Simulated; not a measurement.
Reactions of FHSSn (`[F][Sn][SH]`).

Gas-phase electronic energies from the program, PBE0-D4/def2-TZVP geometries. CBS: MP2 limit from def2 TZ/QZ plus the TZ coupled-cluster correction, frozen cores. This one scheme is used for every species. Functionals use def2-TZVPP. def2 core potentials past Kr. For Ge, Sn outer-core shells are correlated without core-valence functions, which leaves a few kJ/mol of doubt a bond. Scalar relativity is left out up to krypton. One conformer a species, not always the lowest.

```csv
reaction,ωB97X-V (kJ/mol),CCSD(T)/CBS(def2) (kJ/mol)
`[F][Sn][SH]` + `O[SiH3]` → `[F][Sn][O][SiH3]` + H₂S,1,2
`[F][Sn][SH]` + CH₃SH → `C[S][Sn][SH]` + H–F,15,-5
`[F][Sn][SH]` + H–F → `[F][Sn][F]` + H₂S,-21,-9
`[F][Sn][SH]` + HCl → `[F][Sn][Cl]` + H₂S,-39,-35
`[F][Sn][SH]` + `CC(C)OBS` → `CC(C)[O][Sn][SH]` + `FBS`,44,36
`[F][Sn][SH]` + `[F][GeH2][O][SiH3]` → `[F][Sn][F]` + `[SiH3][O][GeH2][SH]`,3,5
`[F][Sn][SH]` + H₂S → `[SH][Sn][SH]` + H–F,14,-2
`[F][Sn][SH]` + NH₃ → `[NH2][Sn][SH]` + H–F,70,59
`[F][Sn][SH]` + NH₃ → `[NH2][Sn][F]` + H₂S,51,54
`[F][Sn][SH]` + `CNC` → `C[N](C)[Sn][F]` + H₂S,47,40
```

Largest T1 diagnostic: 0.017, for `C[N](C)[Sn][F]`.

Wall times of runs on species here: PBE0-D4/def2-TZVP vibrational analysis (15 runs), 1.2 s to 3.2 min each. They ran on 2 to 4 threads of various AMD EPYC, Arm Neoverse and Intel Xeon processors (where recorded). Some shared hosts; development build.
